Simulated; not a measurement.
Species: Rn I. Configuration: [Rn]. Calculated with a radial shooting solver on a logarithmic mesh with Libxc functionals: scalar-relativistic Kohn-Sham, LDA (Slater exchange, VWN5 correlation), spin-unpolarised, spherical densities, finite nucleus; Fermi nuclear charge, rms radius 5.6915 fm; hard spherical wall at 6 bohr.

Unscreened Slater integrals over Kohn-Sham orbitals (hartree). Empty in this configuration: 7s.

| integral | value |
|---|---|
| F0(6p,6p) | 0.37259 |
| F2(6p,6p) | 0.20134 |
| F0(6p,6s) | 0.41493 |
| G1(6p,6s) | 0.25126 |
| F0(6p,5d) | 0.46158 |
| F2(6p,5d) | 0.14130 |
| G1(6p,5d) | 0.046801 |
| G3(6p,5d) | 0.041660 |
| F0(6p,5p) | 0.47185 |
| F2(6p,5p) | 0.11269 |
| G0(6p,5p) | 0.018467 |
| G2(6p,5p) | 0.025093 |
| F0(6p,7s) | 0.27882 |
| G1(6p,7s) | 0.048657 |
| F0(6s,6s) | 0.48349 |
| F0(6s,5d) | 0.57466 |
| G2(6s,5d) | 0.10771 |
| F0(6s,5p) | 0.59446 |
| G1(6s,5p) | 0.047299 |
| F0(6s,7s) | 0.29300 |
| G0(6s,7s) | 0.020503 |
| F0(5d,5d) | 0.83597 |
| F2(5d,5d) | 0.44061 |
| F4(5d,5d) | 0.29709 |
| F0(5d,5p) | 0.91673 |
| F2(5d,5p) | 0.47174 |
| G1(5d,5p) | 0.58203 |
| G3(5d,5p) | 0.36458 |
| F0(5d,7s) | 0.31324 |
| G2(5d,7s) | 0.019172 |
| F0(5p,5p) | 1.0318 |
| F2(5p,5p) | 0.55671 |
| F0(5p,7s) | 0.31823 |
| G1(5p,7s) | 0.010719 |
| F0(7s,7s) | 0.24487 |

Time and hardware: the run behind this took 0.17 s (wall time) on one thread (processor not recorded).
